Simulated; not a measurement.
Total energies of `NC[CH2][SbH2]`.

```xyz
12

N    -0.378    1.747    0.765
C    -0.407    0.522   -0.023
C     0.777   -0.356    0.326
Sb    0.952   -2.165   -0.850
H    -1.121    2.374    0.479
H    -0.528    1.540    1.746
H    -0.350    0.804   -1.078
H    -1.335   -0.060    0.094
H     1.710    0.199    0.202
H     0.731   -0.679    1.371
H     0.656   -1.362   -2.333
H    -0.707   -2.564   -0.698
```

Charge 0, multiplicity 1. Correlated methods include outer-core shells of Sb, which these sets cover unevenly. Sb: def2 effective core potential. Geometry: relaxed with PBE0-D4/def2-TZVP. It is one conformer, not always the lowest. Basis def2-TZVPP.

RPA on PBE orbitals: Hartree–Fock energy of these orbitals -374.07852 Eh, correlation -1.46123 Eh (frozen core).

| functional | energy without D4 (Eh) | D4 term (kJ/mol) |
| --- | --- | --- |
| LDA (SPW92) | -374.46718 | – |
| PBE | -375.87053 | -23.6 |
| revPBE | -376.06385 | -74.6 |
| BLYP | -375.93641 | -52.2 |
| r2SCAN | -376.07035 | -5.9 |
| B97M-V | -376.05240 | – |
| PBE0 | -375.90202 | -20.0 |
| B3LYP | -376.15108 | -38.0 |
| r2SCANh | -376.05222 | -6.2 |
| r2SCAN0 | -376.02607 | -6.9 |
| HSE06 (plane-wave form) | -375.89193 | -18.6 |
| BHLYP | -375.90479 | -28.6 |
| CAM-B3LYP | -375.97561 | -20.2 |
| LC-ωPBE | -376.01374 | – |
| ωB97X-V | -376.00179 | – |
| ωB97M-V | -375.94303 | – |
| B2PLYP | -375.72593 | – |
| PBE-QIDH | -375.68525 | – |

B3LYP takes the VWN-RPA correlation (the form of Gaussian; ORCA's B3LYP/G). HSE06 is the plane-wave form, built on full-range PBE exchange. The double hybrids freeze the cores in their second-order part.

LC-ωPBE has ω = 0.4 bohr⁻¹.

Wall times of runs on this molecule (12 atoms): LC-wPBE/def2-TZVPP single point, 3.4 s; PBE0-D4/def2-TZVPP single point, 3.7 s; wB97X-V/def2-TZVPP single point, 10 s; wB97M-V/def2-TZVPP single point, 15 s; PBE0-D4/def2-TZVP relaxation, 30 s; PBE0-D4/def2-TZVP vibrational analysis, 3.1 min. They ran on 4 threads of Arm Neoverse V1. The hosts were shared, and the program was a development build.
